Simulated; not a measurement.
Values are calculated unless marked as measured or tabulated.
Exchange energies: the exact (Fock) value of the Kohn-Sham orbitals and density-functional approximations, as 100 (|E| - |E exact|)/|E exact|, negative where the magnitude is too small. Species: Lr+ [Rn] 5f14 7s2; Te4+ [Kr] 4d10 5s2. Code: a radial shooting solver on a logarithmic mesh with Libxc functionals. Model: non-relativistic Kohn-Sham, r2SCAN, spin-polarised, spherical densities, point nucleus; meta-GGA in the generalised Kohn-Sham scheme. Every spin shell is full or empty, so the densities are truly spherical. Functionals are evaluated on that one density, not self-consistently.

[
 {"functional": "exact (hartree)", "Lr+": "-519.692", "Te4+": "-167.637"},
 {"functional": "LDA", "Lr+": "-3.36", "Te4+": "-4.82"},
 {"functional": "PBE", "Lr+": "-0.31", "Te4+": "-0.44"},
 {"functional": "PBEsol", "Lr+": "-1.60", "Te4+": "-2.26"},
 {"functional": "revPBE", "Lr+": "-0.24", "Te4+": "-0.30"},
 {"functional": "PW91", "Lr+": "+0.06", "Te4+": "-0.02"},
 {"functional": "WC", "Lr+": "-0.53", "Te4+": "-0.87"},
 {"functional": "AM05", "Lr+": "-3.21", "Te4+": "-4.49"},
 {"functional": "revTPSS", "Lr+": "-0.86", "Te4+": "-0.93"},
 {"functional": "Tao-Mo", "Lr+": "-0.80", "Te4+": "-0.82"},
 {"functional": "MVS", "Lr+": "+0.05", "Te4+": "+0.07"}
]

Of two timed runs behind this, the shorter needed 0.21 s of wall time and the longer 0.29 s, on one thread (processor not recorded).
